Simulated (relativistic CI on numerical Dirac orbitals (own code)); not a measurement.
## Level scheme of Mc XVI

Method of calculation: Dirac-Coulomb-Breit CI, separate exchange-only KLI orbitals for each configuration, model QED, unscaled Slater integrals (own radial code, finite nucleus).

CI space (outside the closed core [Xe] 4f14 5d10): 5f14.6s2.6p6, 5f14.6s2.6p5.6d, 5f14.6s2.6p5.6f, 5f14.6s.6p6.6d, 5f13.6s2.6p6.5g, 5f14.6s2.6p5.7s, 5f13.6s2.6p6.6d, 5f14.6s2.6p5.6g, 5f13.6s2.6p6.7s, 5f14.6s.6p6.6f, 5f14.6s2.6p5.7p, 5f14.6s2.6p5.5g, 5f13.6s2.6p6.7p, 5f14.6s.6p6.6g, 5f13.6s2.6p6.6f, 5f14.6s2.6p5.7d, 5f14.6s2.6p5.8s, 5f14.6p6.6d2, 5f14.6p5.6d3, 5f14.6p5.6d2.6f, 5f13.6p6.5g.6d2, 5f14.6p5.6d2.7s, 5f13.6p6.6d3. Double excitations out of closed p, d and f shells are left out; levels of such configurations are missing from the list, as are those of other unlisted configurations, and high levels can miss mixing partners. These lack a partner that the ground configuration has and come out too high: 5f14.6s2.6p5.6g, 5f13.6s2.6p6.7s, 5f14.6s2.6p5.7p, 5f14.6s2.6p5.5g, 5f13.6s2.6p6.7p.

| No. | Configuration | Term | J | E (cm⁻¹) | % | Next component (%) | Landé g |
| --- | --- | --- | --- | --- | --- | --- | --- |
| 1 | 5f14.6s2.6p6 | 1S | 0 | 0 | 100 |  |  |
| 2 | 5f14.6s2.6p5.6d | 3P° | 0 | 462552 | 100 |  |  |
| 3 | 5f14.6s2.6p5.6d | 3P° | 1 | 477965 | 73 | 27 3D° | 1.230 |
| 4 | 5f14.6s2.6p5.6d | 3F° | 3 | 488444 | 56 | 35 1F° | 1.074 |
| 5 | 5f14.6s2.6p5.6d | 3D° | 2 | 492886 | 55 | 18 3F° | 1.093 |
| 6 | 5f14.6s2.6p5.6d | 3F° | 4 | 538047 | 100 |  | 1.249 |
| 7 | 5f14.6s2.6p5.6d | 1D° | 2 | 546337 | 50 | 40 3P° | 1.189 |
| 8 | 5f14.6s2.6p5.6d | 3D° | 3 | 563654 | 69 | 30 1F° | 1.229 |
| 9 | 5f14.6s2.6p5.6d | 1P° | 1 | 606747 | 57 | 27 3D° | 0.932 |
| 10 | 5f14.6s2.6p5.7s | 3P° | 2 | 774830 | 99 |  | 1.499 |
| 11 | 5f14.6s2.6p5.7s | 1P° | 1 | 786632 | 65 | 34 3P° | 1.167 |
| 12 | 5f13.6s2.6p6.6d | 3P° | 2 | 893533 | 68 | 25 3D° | 1.373 |
| 13 | 5f13.6s2.6p6.6d | 3H° | 5 | 902022 | 51 | 40 1H° | 1.031 |
| 14 | 5f13.6s2.6p6.6d | 3F° | 3 | 910115 | 43 | 41 3D° | 1.155 |
| 15 | 5f13.6s2.6p6.6d | 3G° | 4 | 914388 | 44 | 27 3F° | 1.073 |
| 16 | 5f14.6s2.6p5.7p | 3P | 1 | 930313 | 49 | 33 3S | 1.528 |
| 17 | 5f14.6s2.6p5.7p | 3D | 2 | 933175 | 50 | 34 1D | 1.162 |
| 18 | 5f13.6s2.6p6.6d | 3P° | 1 | 959236 | 64 | 35 3D° | 1.139 |
| 19 | 5f13.6s2.6p6.6d | 3H° | 6 | 961677 | 100 |  | 1.165 |
| 20 | 5f13.6s2.6p6.6d | 3H° | 4 | 964299 | 85 | 10 3F° | 0.852 |
| 21 | 5f13.6s2.6p6.6d | 3F° | 2 | 964612 | 32 | 25 3P° | 1.052 |
| 22 | 5f13.6s2.6p6.6d | 1D° | 2 | 970358 | 66 | 31 3F° | 0.892 |
| 23 | 5f13.6s2.6p6.6d | 3D° | 3 | 975095 | 51 | 22 1F° | 1.128 |
| 24 | 5f13.6s2.6p6.6d | 3F° | 4 | 976194 | 55 | 41 1G° | 1.134 |
| 25 | 5f13.6s2.6p6.6d | 3G° | 5 | 978280 | 83 | 17 1H° | 1.164 |
| 26 | 5f13.6s2.6p6.6d | 3G° | 3 | 981625 | 53 | 46 1F° | 0.866 |
| 27 | 5f13.6s2.6p6.6d | 1P° | 1 | 990375 | 88 | 5 3D° | 0.963 |
| 28 | 5f13.6s2.6p6.6d | 3P° | 0 | 1014386 | 100 |  |  |
| 29 | 5f13.6s2.6p6.6d | 3D° | 1 | 1024784 | 58 | 34 3P° | 0.867 |
| 30 | 5f14.6s2.6p5.6d | 3F° | 2 | 1026593 | 35 | 30 5f13.6s2.6p6.6d 3D° | 0.921 |
| 31 | 5f13.6s2.6p6.6d | 3H° | 5 | 1029890 | 48 | 43 1H° | 1.032 |
| 32 | 5f13.6s2.6p6.6d | 3F° | 3 | 1038986 | 46 | 24 3G° | 1.008 |
| 33 | 5f14.6s2.6p5.6d | 3F° | 2 | 1040588 | 34 | 25 5f13.6s2.6p6.6d 3F° | 0.852 |
| 34 | 5f13.6s2.6p6.6d | 3G° | 4 | 1042477 | 53 | 31 1G° | 1.033 |
| 35 | 5f14.6s2.6p5.6d | 3D° | 1 | 1074051 | 40 | 37 1P° | 0.858 |
| 36 | 5f14.6s2.6p5.6f | 3D | 1 | 1088355 | 98 | 1 5f14.6s.6p6.6d 3D | 0.506 |
| 37 | 5f14.6s2.6p5.6d | 3P° | 2 | 1099859 | 45 | 36 3D° | 1.276 |
| 38 | 5f14.6s2.6p5.6f | 3D | 2 | 1100063 | 74 | 24 3F | 1.044 |
| 39 | 5f14.6s2.6p5.6d | 3F° | 3 | 1102871 | 38 | 32 1F° | 1.105 |
| 40 | 5f14.6s2.6p5.6f | 3G | 4 | 1104557 | 55 | 41 1G | 1.037 |
| 41 | 5f14.6s2.6p5.6f | 3F | 3 | 1109960 | 43 | 26 5f14.6s2.6p5.7p 3D | 1.192 |
| 42 | 5f14.6s2.6p5.6f | 3G | 5 | 1110129 | 100 |  | 1.200 |
| 43 | 5f14.6s2.6p5.6f | 1F | 3 | 1115178 | 39 | 26 5f14.6s2.6p5.7p 3D | 1.055 |
| 44 | 5f14.6s2.6p5.7p | 1P | 1 | 1117396 | 56 | 35 3S | 1.307 |
| 45 | 5f14.6s2.6p5.7p | 3D | 3 | 1121495 | 49 | 25 5f14.6s2.6p5.6f 1F | 1.226 |
| 46 | 5f14.6s2.6p5.7p | 3P | 2 | 1124908 | 52 | 26 1D | 1.236 |
| 47 | 5f14.6s2.6p5.6f | 3F | 4 | 1126193 | 70 | 25 1G | 1.177 |
| 48 | 5f14.6s2.6p5.6f | 1D | 2 | 1133706 | 50 | 24 3F | 1.004 |
| 49 | 5f14.6s2.6p5.5g | 3F° | 2 | 1134460 | 96 | 3 5f14.6s2.6p5.6d 3F° | 0.670 |
| 50 | 5f14.6s2.6p5.7p | 1S | 0 | 1139151 | 64 | 36 3P |  |
| 51 | 5f14.6s2.6p5.5g | 3H° | 6 | 1140537 | 99 |  | 1.166 |
| 52 | 5f14.6s2.6p5.5g | 3F° | 3 | 1142606 | 71 | 12 3G° | 1.036 |
| 53 | 5f14.6s2.6p5.5g | 3H° | 5 | 1143668 | 55 | 43 1H° | 1.022 |
| 54 | 5f14.6s2.6p5.5g | 3F° | 4 | 1151758 | 44 | 36 3G° | 1.127 |
| 55 | 5f14.6s2.6p5.5g | 1G° | 4 | 1156824 | 45 | 28 3H° | 0.957 |
| 56 | 5f14.6s2.6p5.5g | 3G° | 5 | 1160640 | 69 | 24 1H° | 1.141 |
| 57 | 5f14.6s2.6p5.5g | 1F° | 3 | 1162405 | 55 | 44 3G° | 0.888 |
| 58 | 5f13.6s2.6p6.7s | 3F° | 4 | 1205185 | 100 |  | 1.248 |
| 59 | 5f13.6s2.6p6.7s | 1F° | 3 | 1206948 | 55 | 45 3F° | 1.035 |
| 60 | 5f13.6s2.6p6.7s | 3F° | 2 | 1269608 | 100 |  | 0.663 |
| 61 | 5f13.6s2.6p6.7s | 3F° | 3 | 1271027 | 55 | 45 1F° | 1.043 |
| 62 | 5f14.6s2.6p5.7d | 3P° | 0 | 1324087 | 66 | 34 5f14.6s2.6p5.7s 3P° |  |
| 63 | 5f14.6s2.6p5.7d | 3P° | 1 | 1331272 | 38 | 30 5f14.6s2.6p5.7s 3P° | 1.265 |
| 64 | 5f14.6s2.6p5.7d | 3F° | 3 | 1336650 | 53 | 41 1F° | 1.062 |
| 65 | 5f14.6s2.6p5.7s | 3P° | 0 | 1336921 | 66 | 34 5f14.6s2.6p5.7d 3P° |  |
| 66 | 5f14.6s2.6p5.7s | 3P° | 1 | 1338580 | 35 | 28 5f14.6s2.6p5.7d 3P° | 1.231 |
| 67 | 5f14.6s2.6p5.7d | 3D° | 2 | 1341250 | 56 | 18 3F° | 1.092 |
| 68 | 5f13.6s2.6p6.7p | 3D | 3 | 1361380 | 57 | 28 3F | 1.207 |
| 69 | 5f13.6s2.6p6.7p | 3G | 4 | 1362442 | 43 | 34 1G | 1.078 |
| 70 | 5f14.6s2.6p5.7d | 3F° | 4 | 1362698 | 100 |  | 1.250 |

Energies count from the lowest computed level; ° marks odd parity.

The mean weight of the leading LS term, summed over parents, in these 70 levels is 63 %, and that of the leading jj configuration (from the same eigenvectors) 88 %, so jj coupling describes them better and the LS labels are nominal.

At this charge energies of transitions that change n are usually good to better than 1 %, and those within a shell (Δn = 0) to a few per cent. Levels and lines within the n = 5 or 6 shells can be off by up to 10 % or somewhat more, and those that change n by about 2 %, since core polarisation is missing.

LS names give the leading component of a level, which can be under half, so a name can repeat, a term be missing and a line seem to break the LS rules.

Cost: the run behind this took 3.7 s (wall time) on one thread of Arm Neoverse V2. The host was shared, so the time is rough.
